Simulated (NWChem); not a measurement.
|  | SMILES | formula | geometry optimised at |
|---|---|---|---|
| A | [F][Cd][Cl] | CdClF | PBE0/def2-SVP |
| B | [SiH3][MgH] | MgSiH4 | PBE0/def2-SVP |
| C | [Cl][Mg][SiH3] | MgSiH3Cl | PBE0/def2-SVP |
| D | [OH][Al]([Cl])[Cl] | AlHOCl2 | PBE0/def2-SVP |

### Question
Rank by vertical ionisation energy (ΔSCF), lowest first, as NWChem gives it at PBE/def2-SVP; def2 core potentials past Kr. Flexible species stand in one conformer each, which need not be the lowest.

### Answer
B (8.67 eV), C (9.44 eV), D (10.74 eV), A (10.97 eV)
